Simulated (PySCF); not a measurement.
GeH₂S, neutral, multiplicity 1. Atoms are numbered in the order given.

```xyz
4

Ge     0.0539     0.7538     0.0000
H     -1.5389     0.8280     0.0000
S     -0.0888    -1.4536     0.0000
H      1.2344    -1.6931     0.0000
```
Charge 0, spin multiplicity 1.

The structure is a stationary point at PBE0-D3(BJ)/def2-TZVP.

Level of theory: PySCF with PBE/def2-TZVPD.

Mulliken values depend strongly on the basis, most of all with diffuse functions as here. ESP charges are fitted to the potential on shells at 1.4 to 2.0 van der Waals radii. Atomic charges (e):

| atom | IAO | ESP fit | Mulliken | meta-Löwdin |
|---|---|---|---|---|
| Ge1 | 0.17 | 0.05 | 0.12 | 0.14 |
| H2 | -0.09 | -0.01 | 0.02 | -0.07 |
| S3 | -0.18 | -0.20 | -0.35 | -0.18 |
| H4 | 0.10 | 0.15 | 0.21 | 0.10 |
